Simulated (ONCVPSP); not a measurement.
PBE ONCV dataset for antimony (Sb), scalar-relativistic all-electron reference.

Sb, optimised norm-conserving Vanderbilt (ONCV), made with ONCVPSP 4.0.1 (PBE, scalar-relativistic). Core [Kr] 4d10, reference 5s2 5p2 (charge +1). Waves: 5s: rc 1.45 bohr, ncon 4, nbas 7, qcut 5 1/bohr, 2 projectors, debl 3.7 Ha; 5p: rc 1.45 bohr, ncon 4, nbas 7, qcut 5.1 1/bohr, local. Local part: the p channel. Core correction: none.

All-electron outer shells of the reference configuration (PBE, scalar-relativistic, ld1.x):

```tsv
shell	level (eV)	outermost node (bohr)	outermost maximum (bohr)
4p	-110.31	0.39	0.76
4d	-42.01	0.38	0.84
5s	-20.64	0.95	1.88
5p	-11.99	1.04	2.24
```

Does this generation succeed?

No. ONCVPSP 4.0.1 stopped with "optimize: ERROR ps0norm > uunorm, code will stop": the continuity conditions at rc already need more norm inside rc than the all-electron wave has, so norm conservation cannot be met. It happened in the s channel.

Cost: the ONCVPSP run behind this lasted 0.23 s of wall time on one thread (processor not recorded).
